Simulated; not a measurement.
Valence configurations of No (all share [Rn]). Method: Dirac Kohn-Sham, BLYP, spin-unpolarised, spherical densities, finite nucleus; open shells fill j = l - 1/2 first; Fermi nuclear charge, rms radius 5.9 fm (estimated from 0.836 A^(1/3) + 0.57 fm); computed with a radial shooting solver on a logarithmic mesh with Libxc functionals. Order these by energy: 5f14 7s0.5 7p1.5; 5f12 6d2 7s2; 5f13 6d2 7s1; 5f14 6d1 7s1; 5f14 6d2; 5f13.5 6d2 7s0.5; 5f14 7s1 7p1; 5f14 7s2; 5f13 7s2 7p1; 5f14 7p2.

Answer. From the lowest, in eV above it: 5f14 7s2 0.000; 5f14 7s1 7p1 2.991; 5f14 6d1 7s1 3.642; 5f14 7s0.5 7p1.5 4.575; 5f13 7s2 7p1 6.123; 5f14 7p2 6.212; 5f14 6d2 7.307; 5f13.5 6d2 7s0.5 7.750; 5f13 6d2 7s1 9.139; 5f12 6d2 7s2 15.132. NIST lists [Rn] 5f14 7s2 as the ground configuration; this level of theory agrees among the configurations tried. The energies are those of spherical spin-averaged densities, not of single terms.

Time and hardware: 10 timed runs behind this took 0.16 to 0.2 s of wall time each (median 0.17 s), on one thread (processor not recorded).
